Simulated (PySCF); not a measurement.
Ga(H)(OH)2(SH2) (GaH₅O₂S), SMILES S.[OH][GaH][OH] (of its parts, which are bonded in the computed structure), neutral, multiplicity 1.

Geometry optimised at B3LYP-D3(BJ)/def2-SVP. The structure was generated by enumeration; whether it is a known compound was not checked. Other conformers were not sampled.

These are B3LYP-D3(BJ)/def2-SVP run with PySCF values and carry that method's errors.

Frequencies are harmonic and unscaled.

Computed vibrational spectrum:
| mode | ν (cm⁻¹) | IR (km/mol) | Raman (Å⁴/amu) | depolarisation | moving atoms (share of kinetic energy) |
|---|---|---|---|---|---|
| 1 | 65 | 0.9 | 0.8 | 0.62 | O 64 %, S 17 %, H 13 % |
| 2 | 118 | 0.4 | 0.2 | 0.72 | S 65 %, Ga 23 % |
| 3 | 139 | 68.4 | 1.9 | 0.63 | O 51 %, Ga 23 %, H 17 %, S 9 % |
| 4 | 186 | 25.7 | 0.9 | 0.60 | O 51 %, H 37 %, Ga 9 % |
| 5 | 210 | 13.9 | 1.5 | 0.67 | H 70 %, O 21 % |
| 6 | 285 | 37.5 | 2.4 | 0.75 | H 95 % |
| 7 | 330 | 102.6 | 2.2 | 0.74 | H 91 % |
| 8 | 373 | 0.2 | 6.6 | 0.70 | H 86 % |
| 9 | 399 | 117.2 | 15.5 | 0.61 | H 90 % |
| 10 | 538 | 143.0 | 17.0 | 0.52 | H 95 % |
| 11 | 586 | 85.0 | 9.1 | 0.65 | H 95 % |
| 12 | 659 | 37.3 | 12.7 | 0.01 | O 84 %, Ga 13 % |
| 13 | 682 | 75.9 | 4.5 | 0.61 | O 75 %, Ga 21 % |
| 14 | 791 | 74.2 | 1.1 | 0.75 | H 90 %, O 8 % |
| 15 | 828 | 118.7 | 3.7 | 0.75 | H 90 %, O 9 % |
| 16 | 1207 | 0.4 | 15.4 | 0.73 | H 97 % |
| 17 | 2008 | 133.0 | 159.4 | 0.16 | H 99 % |
| 18 | 2623 | 29.7 | 91.0 | 0.11 | H 97 % |
| 19 | 2678 | 4.1 | 74.7 | 0.39 | H 97 % |
| 20 | 3836 | 46.9 | 97.6 | 0.24 | H 94 % |
| 21 | 3853 | 42.8 | 119.1 | 0.28 | H 94 % |
